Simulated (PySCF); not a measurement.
C4H10O, SMILES CCOCC (connectivity only; charge and spin as stated), charge +1, multiplicity 2.

Coordinates come from a TPSSh-D3(BJ)/def2-SVP optimisation. The spin state was assumed, not searched. Other conformers were not sampled.

Two levels are set side by side: PBE/def2-TZVP (PySCF) and M06-2X/def2-TZVP (PySCF). Same geometry, gas phase. Differences are taken from unrounded values.

| quantity | M06-2X | PBE | PBE minus M06-2X |
|---|---|---|---|
| α-spin orbital gap (eV) | 13.18 | 8.50 | -4.67 |
| β-spin orbital gap (eV) | 6.55 | 1.73 | -4.82 |
| mean polarisability (bohr³) | 61.3 | 64.3 | 3.1 |

Loosely held outer electrons make PBE densities more polarisable. Differences between two approximate levels are no errors against the true value.

Rough cost on one machine, each run with all the roots and properties that it gave: M06-2X against PBE about 2 times.
